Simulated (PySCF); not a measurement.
SMILES Fc1ccc(-c2cccs2)cc1 (C₁₀H₇FS), GFN2-xTB optimised geometry.

```
19

F     -2.13    -4.09     0.00
C     -1.47    -2.91     0.00
C     -2.20    -1.74     0.00
C     -1.52    -0.53     0.00
C     -0.13    -0.49     0.00
C      0.59     0.77     0.00
C      0.09     2.04     0.00
C      1.08     3.04     0.00
C      2.34     2.52     0.00
S      2.33     0.81     0.00
C      0.57    -1.70     0.00
C     -0.09    -2.91     0.00
H     -3.28    -1.77     0.00
H     -2.09     0.38     0.00
H     -0.96     2.27     0.00
H      0.87     4.09     0.00
H      3.28     3.04     0.00
H      1.65    -1.69     0.00
H      0.45    -3.85     0.00
```

Density from PySCF 2.14.0 with CAM-B3LYP/def2-SVP at that geometry.

Minimum of the electron density along straight lines between bonded atoms, close to the bond critical point (lines longer than 1.1 times the sum of covalent radii, or with two minima, are not listed):

```json
[
 {"bond": "F1–C2", "length / Å": "1.350", "ρ at the minimum / e bohr⁻³": "0.252", "∇²ρ there / e bohr⁻⁵": "[?]", "position (fraction from the first atom)": "0.67"},
 {"bond": "C2–C3", "length / Å": "1.383", "ρ at the minimum / e bohr⁻³": "0.319", "∇²ρ there / e bohr⁻⁵": "-0.85", "position (fraction from the first atom)": "0.52"},
 {"bond": "C3–C4", "length / Å": "1.380", "ρ at the minimum / e bohr⁻³": "0.315", "∇²ρ there / e bohr⁻⁵": "-0.82", "position (fraction from the first atom)": "0.50"},
 {"bond": "C4–C5", "length / Å": "1.398", "ρ at the minimum / e bohr⁻³": "0.307", "∇²ρ there / e bohr⁻⁵": "-0.78", "position (fraction from the first atom)": "0.50"},
 {"bond": "C5–C6", "length / Å": "1.449", "ρ at the minimum / e bohr⁻³": "0.280", "∇²ρ there / e bohr⁻⁵": "[?]", "position (fraction from the first atom)": "0.49"},
 {"bond": "C6–C7", "length / Å": "1.370", "ρ at the minimum / e bohr⁻³": "0.319", "∇²ρ there / e bohr⁻⁵": "-0.80", "position (fraction from the first atom)": "0.51"},
 {"bond": "C7–C8", "length / Å": "1.408", "ρ at the minimum / e bohr⁻³": "0.301", "∇²ρ there / e bohr⁻⁵": "-0.76", "position (fraction from the first atom)": "0.50"},
 {"bond": "C8–C9", "length / Å": "1.358", "ρ at the minimum / e bohr⁻³": "0.326", "∇²ρ there / e bohr⁻⁵": "-0.84", "position (fraction from the first atom)": "0.49"},
 {"bond": "C6–S10", "length / Å": "1.743", "ρ at the minimum / e bohr⁻³": "0.209", "∇²ρ there / e bohr⁻⁵": "[?]", "position (fraction from the first atom)": "0.47"},
 {"bond": "C9–S10", "length / Å": "1.715", "ρ at the minimum / e bohr⁻³": "0.220", "∇²ρ there / e bohr⁻⁵": "-0.50", "position (fraction from the first atom)": "0.47"},
 {"bond": "C5–C11", "length / Å": "1.397", "ρ at the minimum / e bohr⁻³": "0.308", "∇²ρ there / e bohr⁻⁵": "-0.78", "position (fraction from the first atom)": "0.50"},
 {"bond": "C2–C12", "length / Å": "1.383", "ρ at the minimum / e bohr⁻³": "0.319", "∇²ρ there / e bohr⁻⁵": "-0.85", "position (fraction from the first atom)": "0.52"},
 {"bond": "C11–C12", "length / Å": "1.380", "ρ at the minimum / e bohr⁻³": "0.315", "∇²ρ there / e bohr⁻⁵": "-0.82", "position (fraction from the first atom)": "0.50"},
 {"bond": "C3–H13", "length / Å": "1.079", "ρ at the minimum / e bohr⁻³": "0.284", "∇²ρ there / e bohr⁻⁵": "-1.10", "position (fraction from the first atom)": "0.64"},
 {"bond": "C4–H14", "length / Å": "1.078", "ρ at the minimum / e bohr⁻³": "0.286", "∇²ρ there / e bohr⁻⁵": "-1.11", "position (fraction from the first atom)": "0.64"},
 {"bond": "C7–H15", "length / Å": "1.075", "ρ at the minimum / e bohr⁻³": "0.285", "∇²ρ there / e bohr⁻⁵": "-1.10", "position (fraction from the first atom)": "0.63"},
 {"bond": "C8–H16", "length / Å": "1.075", "ρ at the minimum / e bohr⁻³": "0.284", "∇²ρ there / e bohr⁻⁵": "-1.11", "position (fraction from the first atom)": "0.64"},
 {"bond": "C9–H17", "length / Å": "1.072", "ρ at the minimum / e bohr⁻³": "0.286", "∇²ρ there / e bohr⁻⁵": "-1.13", "position (fraction from the first atom)": "0.65"},
 {"bond": "C11–H18", "length / Å": "1.080", "ρ at the minimum / e bohr⁻³": "0.285", "∇²ρ there / e bohr⁻⁵": "-1.10", "position (fraction from the first atom)": "0.64"},
 {"bond": "C12–H19", "length / Å": "1.078", "ρ at the minimum / e bohr⁻³": "0.284", "∇²ρ there / e bohr⁻⁵": "-1.10", "position (fraction from the first atom)": "0.64"}
]
```

### Question
What belongs in the gaps?

### Answer

- F1–C2, ∇²ρ there / e bohr⁻⁵: 0.11
- C5–C6, ∇²ρ there / e bohr⁻⁵: -0.70
- C6–S10, ∇²ρ there / e bohr⁻⁵: -0.44
